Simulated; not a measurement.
Question: The mean radii <r> (bohr) of the occupied orbitals of an atom or ion are listed with their occupations. All-electron calculation, scalar-relativistic Kohn-Sham, BLYP, spin-polarised, spherical densities, point nucleus. Program: a radial shooting solver on a logarithmic mesh with Libxc functionals.

orbital  occ.      <r>
1s up       1  0.01138
1s down     1  0.01138
2s up       1  0.04775
2s down     1  0.04775
2p up       3  0.04633
2p down     3  0.04633
3s up       1   0.1238
3s down     1   0.1238
3p up       3   0.1312
3p down     3   0.1312
3d up       5   0.1201
3d down     5   0.1201
4s up       1   0.2653
4s down     1   0.2653
4p up       3   0.2917
4p down     3   0.2917
4d up       5   0.3013
4d down     5   0.3013
4f up       7   0.2897
4f down     7   0.2897
5s up       1   0.5341
5s down     1   0.5341
5p up       3   0.6103
5p down     3   0.6103
5d up       5   0.7020
5d down     5   0.7020
6s up       1    1.169
6s down     1    1.169
6p up       3    1.500
6p down     3    1.495
5f up       7   0.9887
5f down     7   0.9863
7s up       1    2.971

Name the element and its charge. Open shells, if any, are filled with parallel spins first.

Answer: Z = 103, lawrencium, charge +2: Lr2+ in [Rn] 5f14 7s1. The 1s radius gives Z: for a bare nucleus <r> = (2 gamma + 1)/(2Z) with gamma = sqrt(1 - (Z/c)^2), 0.01126 bohr for Z = 103, and screening makes it slightly larger (0.01138 here). The occupations add up to 101, and the charge is Z minus that.

The run behind this took 0.43 s on one thread (processor not recorded).
